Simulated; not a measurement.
Results of a calculation; reference values are marked as such.
Cd4.5+, configuration [Kr] 4d(up 4, down 3.5) (fractional occupations, a model configuration).

Code: a radial shooting solver on a logarithmic mesh with Libxc functionals. Model: scalar-relativistic Kohn-Sham, SCAN, spin-polarised, spherical densities, finite nucleus; meta-GGA in the generalised Kohn-Sham scheme; Fermi nuclear charge, rms radius 4.6087 fm.

Energy parts (eV):
| part | energy |
|---|---|
| total | -152114.160 |
| kinetic | 158296.536 |
| electron-nucleus | -364980.543 |
| Hartree | 58736.770 |
| exchange-correlation | -4166.922 |

Orbitals (lengths in bohr, moments of r in powers of bohr; <r^-3> diverges for s and p1/2):
\begin{tabular}{lrrrr}
orbital & occ. & eigenvalue (eV) & <r^-3> & <r^4> \\ \hline
1s up & 1 & -26641.48 & - & 4.072e-06 \\
1s down & 1 & -26641.47 & - & 4.072e-06 \\
2s up & 1 & -4027.175 & - & 0.0007169 \\
2s down & 1 & -4027.044 & - & 0.0007169 \\
2p up & 3 & -3616.731 & 4068 & 0.0005158 \\
2p down & 3 & -3616.623 & 4069 & 0.0005158 \\
3s up & 1 & -810.0826 & - & 0.03265 \\
3s down & 1 & -810.0259 & - & 0.03264 \\
3p up & 3 & -674.2262 & 739.1 & 0.03493 \\
3p down & 3 & -674.1546 & 739.0 & 0.03492 \\
3d up & 5 & -462.6659 & 100.9 & 0.03305 \\
3d down & 5 & -462.5368 & 100.9 & 0.03303 \\
4s up & 1 & -172.5105 & - & 1.081 \\
4s down & 1 & -171.9115 & - & 1.081 \\
4p up & 3 & -131.7803 & 128.5 & 1.537 \\
4p down & 3 & -131.1694 & 128.7 & 1.539 \\
4d up & 4 & -71.8731 & 12.64 & 3.700 \\
4d down & 3.5 & -71.2849 & 12.62 & 3.733 \\
\end{tabular}

The highest occupied level is 4d down at -71.285 eV. The spin density at the nucleus is -0.4455 e/bohr^3 (1s -0.0287, 2s -0.2545, 3s 0.2298, 4s -0.3921). Spin moment in Bohr magnetons: 0.5. The density falls to 0.001 e/bohr^3 at r = 2.76 bohr.

Time and hardware: the calculation behind this needed 0.19 s (wall time) on one thread (processor not recorded).
